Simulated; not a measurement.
Someone meant to run B3LYP/def2-SVP on F4Sb (SMILES [F][Sb+]([F])([F])[F]), charge +1, singlet, geometry from GFN2-xTB (core potentials on Sb).

Here is a job for the program.
Input:
```yaml
crystal:
  periodic: [false, false, false]
  atoms:
    - {symbol: Sb, position_ang: [0.00000000, 0.00000000, 0.00000000]}
    - {symbol: F, position_ang: [1.78716823, -0.30357238, -0.62788667]}
    - {symbol: F, position_ang: [-0.08155754, 0.81022628, 1.73702329]}
    - {symbol: F, position_ang: [-0.73508024, 1.12801739, -1.36660234]}
    - {symbol: F, position_ang: [-0.97053045, -1.63467128, 0.25746573]}
basis:
  gaussian:
  orbitals: def2-SVP
hamiltonian:
  xc: b3lyp
total_charge: 1
```

The log (banner, timings and long lists left out):

```
Error: YAML parse error: error: line 10 column 11: `gaussian:` is empty; name the basis at `orbitals`, or remove the key
  --> <input>:10:11
   |
 8 |     - {symbol: F, position_ang: [-0.97053045, -1.63467128, 0.25746573]}
 9 | basis:
10 |   gaussian:
   |           ^ `gaussian:` is empty; name the basis at `orbitals`, or remove the key
11 |   orbitals: def2-SVP
12 | hamiltonian:
   |
```

Q: Diagnose this run.

A: The block under gaussian lost its indent. The program stops before any SCF cycle: `Error: YAML parse error: error: line 10 column 11: 'gaussian:' is empty; name the basis at 'orbitals', or remove the key`. Mend: indent orbitals under gaussian.
Input:
```diff
   gaussian:
-  orbitals: def2-SVP
+    orbitals: def2-SVP
 hamiltonian:
```
The mended run converges to -639.00461 Eh.
